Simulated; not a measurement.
CH5ClMoN2, SMILES `[CH3][Mo](=[NH])(=[NH])[Cl]`, 10 atoms. Charge 0, multiplicity 1. Correlated methods include outer-core shells of Mo, which these sets cover unevenly. Mo takes the def2 core potential. All runs use 4 threads of an Intel Xeon 6975P-C on a shared host. Correlated methods freeze the cores.

(1) How many basis functions does each run have, and how long does it take? RKS PBE0-D4/def2-TZVP frequencies; direct RPA on PBE orbitals/def2-TZVPP energy; RKS B97M-V/def2-TZVPP energy; RKS ωB97M-V/def2-SVP energy; RHF-CCSD(T)/def2-SVP energy; RKS BLYP-D4/def2-TZVPP energy; RKS PBE0-D4/def2-SVP energy; RKS PBE0-D4/def2-TZVP relaxation (7 steps); RKS SPW92 (LDA)/def2-TZVPP energy; RHF-MP2/def2-QZVPP energy; RKS r2SCANh-D4/def2-TZVPP energy; RKS ωB97M-V/def2-QZVPP energy. (Best estimate.)

Answers

(1) Computed: Other jobs shared the machine, so times are rough.

| level | job | functions | wall time | peak host memory (GiB) |
| --- | --- | --- | --- | --- |
| RKS PBE0-D4/def2-SVP | energy | 116 | 0.8 s | 0.3 |
| RKS SPW92 (LDA)/def2-TZVPP | energy | 261 | 0.9 s | 0.36 |
| RKS BLYP-D4/def2-TZVPP | energy | 261 | 1.4 s | 0.37 |
| RKS ωB97M-V/def2-SVP | energy | 116 | 2.6 s | 0.42 |
| RKS r2SCANh-D4/def2-TZVPP | energy | 261 | 3.1 s | 0.73 |
| direct RPA on PBE orbitals/def2-TZVPP | energy | 261 | 4.6 s | 0.75 |
| RKS B97M-V/def2-TZVPP | energy | 261 | 5 s | 0.48 |
| RHF-CCSD(T)/def2-SVP | energy | 116 | 6.5 s | 0.75 |
| RKS ωB97M-V/def2-QZVPP | energy | 472 | 12 s | 2.1 |
| RHF-MP2/def2-QZVPP | energy | 472 | 15 s | 2.8 |
| RKS PBE0-D4/def2-TZVP | relaxation (7 steps) | 200 | 16 s | 0.59 |
| RKS PBE0-D4/def2-TZVP | frequencies | 200 | 87 s | 0.58 |
